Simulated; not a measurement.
Reactions of CH$_{4}$Cl$_{2}$OSn (`[CH3][Sn]([OH])([Cl])[Cl]`).

Calculated with an electronic-structure code (gas phase, PBE0-D4/def2-TZVP geometries, no zero-point term in ΔE). CCSD(T)/CBS is the MP2 limit (def2-TZVPP, def2-QZVPP) plus CCSD(T) − MP2 in def2-TZVPP, frozen cores. This one scheme is used for every species, atoms too. Open shells (•) are unrestricted, without spin–orbit coupling. Spin–orbit coupling would lower the free atoms: a little for C, Cl, O; strongly for Sn. Elements past krypton have def2 core potentials. For I, Nb, Sn outer-core shells are correlated without core-valence functions, so the limit isn't a true one: a few kJ/mol of doubt a bond, and 10 to 20 or more in all where bonds break to atoms. One conformer a species, not always the lowest.

```tsv
reaction	CCSD(T)/CBS(def2) (kJ/mol)
`[CH3][Sn]([OH])([Cl])[Cl]` → C• + 2 Cl• + 4 H• + O• + Sn•	?
`[CH3][Sn]([OH])([Cl])[Cl]` → `CCl` + `[OH][Sn][Cl]`	131
`[CH3][Sn]([OH])([Cl])[Cl]` → `[CH2]` (triplet) + `[OH][SnH]([Cl])[Cl]`	?
`[CH3][Sn]([OH])([Cl])[Cl]` + `CC[O][AlH][I]` → `CC[O][Sn]([CH3])([Cl])[Cl]` + `[OH][AlH][I]`	-4
`[CH3][Sn]([OH])([Cl])[Cl]` + H₂ → `[OH][SnH]([Cl])[Cl]` + CH₄	?
`[CH3][Sn]([OH])([Cl])[Cl]` → Cl• + `[CH3][Sn]([OH])[Cl]`•	396
`[CH3][Sn]([OH])([Cl])[Cl]` + H₂O → `[OH][Sn]([OH])([Cl])[Cl]` + CH₄	-15
`[CH3][Sn]([OH])([Cl])[Cl]` → Cl₂ + `[CH3][Sn][OH]`	400
`[CH3][Sn]([OH])([Cl])[Cl]` + H–F → `[CH3][Sn]([OH])([F])[Cl]` + HCl	35
`[CH3][Sn]([OH])([Cl])[Cl]` + `[CH3][Nb]([F])(=[S])[Cl]` → `[CH3][Sn]([CH3])([Cl])[Cl]` + `[OH][Nb]([F])(=[S])[Cl]`	-111
```

Question: Fill in the missing values. (Best estimate.)

Answer: Computed: `[CH3][Sn]([OH])([Cl])[Cl]` → C• + 2 Cl• + 4 H• + O• + Sn•: +3042.6 kJ/mol; `[CH3][Sn]([OH])([Cl])[Cl]` → `[CH2]` (triplet) + `[OH][SnH]([Cl])[Cl]`: +486.6 kJ/mol; `[CH3][Sn]([OH])([Cl])[Cl]` + H₂ → `[OH][SnH]([Cl])[Cl]` + CH₄: -16.6 kJ/mol.

Largest T1 diagnostic: 0.023, for `[OH][Nb]([F])(=[S])[Cl]`.

Wall-clock times of runs on species here (2 to 15 atoms): PBE0-D4/def2-TZVPP single point (21 runs), 0.05 to 5.5 s each on 2 to 4 threads, plus one NVIDIA H100 GPU for 2 of the runs; PBE0-D4/def2-TZVP vibrational analysis (19 runs), 0.15 s to 2.9 min each on 2 to 4 threads, plus one NVIDIA H100 GPU for 2 of the runs. They ran on various AMD EPYC, Arm Neoverse and Intel Xeon processors (where recorded). Some hosts and some GPUs were shared, so the times are rough. The program was a development build.
